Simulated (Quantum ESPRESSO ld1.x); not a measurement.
Input file for ld1.x (Quantum ESPRESSO 7.5):

```
 &input
    atom='Np',
    iswitch=1,
    rel=2,
    dft='PZ',
    config='[Kr] 4d7',
    rel_dist='average',
    verbosity='high',
    lsmall=.true.,
    prefix='ld1',
    max_out_wfc=37,
    file_charge='ld1.rho',
 /
```

Command: `OMP_NUM_THREADS=1 ld1.x < ld1.in > ld1.out`

Output (excerpt):

```
     Program LD1 v.7.5 starts

     --------------------------- All-electron run ----------------------------

     dirac relativistic calculation

     atomic number is 93.00
     dft =PZ   lsd =0 sic =0 latt =0  beta=0.20 tr2=1.0E-14
     Exchange-correlation= PZ
                           (   1   1   0   0   0   0   0)
     mesh =2143 r(mesh) =  99.82319 a.u. xmin = -8.00 dx = 0.00800
     1 Ry =  13.60569312 eV, c = 137.03599908

     n l j   nl                  e(Ry)          e(Ha)          e(eV)
     Spin orbit split results
     1 0 0.5 1S 1( 2.00)   -8918.621626196   -4459.310813098-121344.0289261
     2 0 0.5 2S 1( 2.00)   -1821.270587141    -910.635293571 -24779.6487026
     2 1 0.5 2P 1( 2.00)   -1763.347210682    -881.673605341 -23991.5610178
     2 1 1.5 2P 1( 4.00)   -1466.456182623    -733.228091312 -19952.1527991
     3 0 0.5 3S 1( 2.00)    -593.927592039    -296.963796019  -8080.7965546
     3 1 0.5 3P 1( 2.00)    -568.159567939    -284.079783970  -7730.2047263
     3 1 1.5 3P 1( 4.00)    -498.113678258    -249.056839129  -6777.1818467
     4 0 0.5 4S 1( 2.00)    -266.200474427    -133.100237214  -3621.8419643
     4 1 0.5 4P 1( 2.00)    -254.708403778    -127.354201889  -3465.4843777
     4 1 1.5 4P 1( 4.00)    -232.297910744    -116.148955372  -3160.5740867
     3 2 1.5 3D 1( 4.00)    -458.284761390    -229.142380695  -6235.2818264
     3 2 2.5 3D 1( 6.00)    -444.089265250    -222.044632625  -6042.1422622
     4 2 1.5 4D 1( 2.80)    -214.707852034    -107.353926017  -2921.2491459
     4 2 2.5 4D 1( 4.20)    -210.194631742    -105.097315871  -2859.8436556
     Averaged results
     1 0     1S 1( 2.00)   -8918.621626196   -4459.310813098-121344.0289261
     2 0     2S 1( 2.00)   -1821.270587141    -910.635293571 -24779.6487026
     2 1     2P 1( 6.00)   -1565.419858643    -782.709929321 -21298.6222053
     3 0     3S 1( 2.00)    -593.927592039    -296.963796019  -8080.7965546
     3 1     3P 1( 6.00)    -521.462308152    -260.731154076  -7094.8561399
     4 0     4S 1( 2.00)    -266.200474427    -133.100237214  -3621.8419643
     4 1     4P 1( 6.00)    -239.768075089    -119.884037544  -3262.2108503
     3 2     3D 1(10.00)    -449.767463706    -224.883731853  -6119.3980879
     4 2     4D 1( 7.00)    -211.999919859    -105.999959929  -2884.4058517

     final scf error:  4.5E-15 reached in  27 iterations

     Etot =  -54212.256796 Ry,  -27106.128398 Ha, -737595.329473 eV

     Ekin =   67713.730856 Ry,   33856.865428 Ha,  921292.242235 eV
     Encl = -132500.169693 Ry,  -66250.084847 Ha,-1802756.647590 eV
     Eh   =   11314.584400 Ry,    5657.292200 Ha,  153942.763165 eV
     Exc  =    -740.402359 Ry,    -370.201179 Ha,  -10073.687282 eV

     normalization and overlap integrals

     s(1S/1S) =  1.000000  <r> =   0.0134  <r2> =    0.0003  r(max) =   0.0079
     LC norm =  0.86914509 + SC norm =  0.13085491 =  1.00000000
     s(2S/2S) =  1.000000  <r> =   0.0556  <r2> =    0.0037  r(max) =   0.0476
     LC norm =  0.96909489 + SC norm =  0.03090511 =  1.00000000
     s(2P/2P) =  1.000000  <r> =   0.0449  <r2> =    0.0026  r(max) =   0.0346
     LC norm =  0.96897887 + SC norm =  0.03102113 =  1.00000000
     s(2P/2P) =  1.000000  <r> =   0.0553  <r2> =    0.0037  r(max) =   0.0429
     LC norm =  0.97389192 + SC norm =  0.02610808 =  1.00000000
     s(3S/3S) =  1.000000  <r> =   0.1436  <r2> =    0.0237  r(max) =   0.1347
     LC norm =  0.98919703 + SC norm =  0.01080297 =  1.00000000
     s(3P/3P) =  1.000000  <r> =   0.1348  <r2> =    0.0213  r(max) =   0.1244
     LC norm =  0.98925939 + SC norm =  0.01074061 =  1.00000000
     s(3P/3P) =  1.000000  <r> =   0.1526  <r2> =    0.0271  r(max) =   0.1413
     LC norm =  0.99065314 + SC norm =  0.00934686 =  1.00000000
     s(4S/4S) =  1.000000  <r> =   0.2930  <r2> =    0.0969  r(max) =   0.2881
     LC norm =  0.99538511 + SC norm =  0.00461489 =  1.00000000
     s(4P/4P) =  1.000000  <r> =   0.2884  <r2> =    0.0946  r(max) =   0.2835
     LC norm =  0.99546676 + SC norm =  0.00453324 =  1.00000000
     s(4P/4P) =  1.000000  <r> =   0.3160  <r2> =    0.1132  r(max) =   0.3120
     LC norm =  0.99593968 + SC norm =  0.00406032 =  1.00000000
     s(3D/3D) =  1.000000  <r> =   0.1314  <r2> =    0.0202  r(max) =   0.1094
     LC norm =  0.99081157 + SC norm =  0.00918843 =  1.00000000
     s(3D/3D) =  1.000000  <r> =   0.1367  <r2> =    0.0217  r(max) =   0.1139
     LC norm =  0.99115655 + SC norm =  0.00884345 =  1.00000000
     s(4D/4D) =  1.000000  <r> =   0.3034  <r2> =    0.1056  r(max) =   0.2951
     LC norm =  0.99610634 + SC norm =  0.00389366 =  1.00000000
     s(4D/4D) =  1.000000  <r> =   0.3109  <r2> =    0.1106  r(max) =   0.3022
     LC norm =  0.99621870 + SC norm =  0.00378130 =  1.00000000

     LC charge = 42.27839508 + SC charge =  0.72160492 = 43.00000000

     ------------------------ End of All-electron run ------------------------
```

Run on one thread of a shared host, so times are rough (Intel(R) Xeon(R) Processor @ 2.60GHz): 0.67 s of CPU time, 1.1 s wall, 27 iterations on 2143 mesh points.
